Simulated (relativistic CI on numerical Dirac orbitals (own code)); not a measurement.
**Line list: Electric-dipole lines, No XXXIII**

These numbers are calculated, not measured: Dirac-Coulomb-Breit CI, separate exchange-only KLI orbitals for each configuration, QED by a radiative potential, unscaled Slater integrals (own radial code, finite nucleus).

Configurations in the expansion (outside the closed core [Kr] 4d10 4f14): 5s²5p⁶5d², 5s²5p⁶5d5f, 5s²5p⁵5d³, 5s²5p⁶5d5g, 5s²5p⁶5d6s, 5s5p⁶5d³, 5s²5p⁵5d²5f, 5s²5p⁶5f6s, 5s²5p⁶5d6p, 5s²5p⁵5d²5g, 5s5p⁶5d²5f, 5s²5p⁶5f², 5s²5p⁵5f³, 5s²5p⁶6s², 5s²5p⁵5f6s². Double excitations out of closed p, d and f shells are left out; levels of such configurations are missing from the list, as are those of other unlisted configurations, and high levels can miss mixing partners. These lack a partner that the ground configuration has and come out too high: 5s²5p⁵5d²5g, 5s5p⁶5d²5f.

| λ vac (Å) | Lower | Upper | A (s⁻¹) | gf | Branching (%) |
| --- | --- | --- | --- | --- | --- |
| 43.179 | 5s²5p⁶5d² ³F2 [1] | 5s²5p⁵5d³ ³D°1 [109] | 4.90e+12 | 4.11e+00 | 68.6 |
| 43.852 | 5s²5p⁶5d² ¹G4 [6] | 5s²5p⁵5d³ ¹G°4 [122] | 4.73e+12 | 1.23e+01 | 79.7 |
| 43.866 | 5s²5p⁶5d² ¹G4 [6] | 5s²5p⁵5d³ ¹F°3 [121] | 3.48e+12 | 7.02e+00 | 73.9 |
| 44.093 | 5s²5p⁶5d² ¹D2 [8] | 5s²5p⁵5d³ ³D°3 [159] | 3.27e+12 | 6.66e+00 | 77.6 |
| 44.120 | 5s²5p⁶5d² ³F3 [3] | 5s²5p⁵5d³ ³D°2 [118] | 3.52e+12 | 5.14e+00 | 75.0 |
| 44.190 | 5s²5p⁶5d² ³F4 [7] | 5s²5p⁵5d³ ³G°5 [149] | 4.42e+12 | 1.42e+01 | 99.4 |
| 44.196 | 5s²5p⁶5d² ³F4 [7] | 5s²5p⁵5d³ ³D°3 [148] | 3.14e+12 | 6.43e+00 | 73.0 |
| 44.341 | 5s²5p⁶5d² ³F4 [7] | 5s²5p⁵5d³ ³F°4 [146] | 4.25e+12 | 1.13e+01 | 99.7 |
| 45.020 | 5s²5p⁶5d² ³F2 [1] | 5s²5p⁵5d³ ³F°2 [107] | 4.37e+12 | 6.64e+00 | 99.6 |
| 59.215 | 5s²5p⁶5d² ³F2 [1] | 5s²5p⁶5d5f ³G°3 [82] | 3.24e+12 | 1.19e+01 | 89.9 |
| 60.924 | 5s²5p⁶5d² ³P0 [2] | 5s²5p⁶5d5f ³D°1 [83] | 2.22e+12 | 3.71e+00 | 80.6 |
| 60.970 | 5s²5p⁶5d² ³F3 [3] | 5s²5p⁶5d5f ³G°4 [91] | 1.98e+12 | 9.94e+00 | 67.6 |
| 61.445 | 5s²5p⁶5d² ³P2 [4] | 5s²5p⁶5d5f ³D°3 [93] | 1.12e+12 | 4.42e+00 | 45.9 |
| 61.473 | 5s²5p⁶5d² ¹G4 [6] | 5s²5p⁶5d5f ³G°5 [94] | 2.30e+12 | 1.43e+01 | 88.7 |
| 61.860 | 5s²5p⁵5d³ ³F°3 [13] | 5s²5p⁵5d²5f ³G4 [186] | 2.26e+12 | 1.16e+01 | 97.0 |
| 63.689 | 5s²5p⁶5d² ³F2 [1] | 5s²5p⁵5d³ ³D°2 [66] | 1.06e+12 | 3.21e+00 | 75.0 |
| 65.996 | 5s²5p⁶5d² ³F4 [7] | 5s²5p⁶5d5f ¹H°5 [102] | 1.50e+12 | 1.08e+01 | 72.4 |
| 66.974 | 5s²5p⁶5d² ¹D2 [8] | 5s²5p⁶5d5f ¹F°3 [101] | 1.76e+12 | 8.27e+00 | 98.1 |
| 67.844 | 5s²5p⁶5d² ³F4 [7] | 5s²5p⁶5d5f ³F°4 [96] | 1.59e+12 | 9.88e+00 | 85.1 |
| 70.077 | 5s²5p⁶5d² ³F4 [7] | 5s²5p⁵5d³ ³D°3 [89] | 1.07e+12 | 5.53e+00 | 56.5 |

Terms are leading LS components. Brackets give the number of a level in order of energy, since labels repeat. The list gives strong lines, with weight on those to low levels, without lines whose two gauges differ by over a factor of 2.5, among the lowest 200 of 1637 levels, so that lines to higher ones, which can be the strongest, are missing. Levels whose partners in the same complex of configurations lie outside the list can be far off, and so can their lines. Rates are taken at the computed energies, electric ones in the length gauge.

At this charge energies of transitions that change n are usually good to better than 1 %, and those within a shell (Δn = 0) to a few per cent. Terms inside the open d or f shell come out 10 to 20 % too wide with unscaled integrals.

LS names give the leading component of a level, which can be under half, so a name can repeat, a term be missing and a line seem to break the LS rules.

The run behind this needed 2.9 s of wall time on one thread of Arm Neoverse N1. The host was shared with other jobs, which can slow a run.
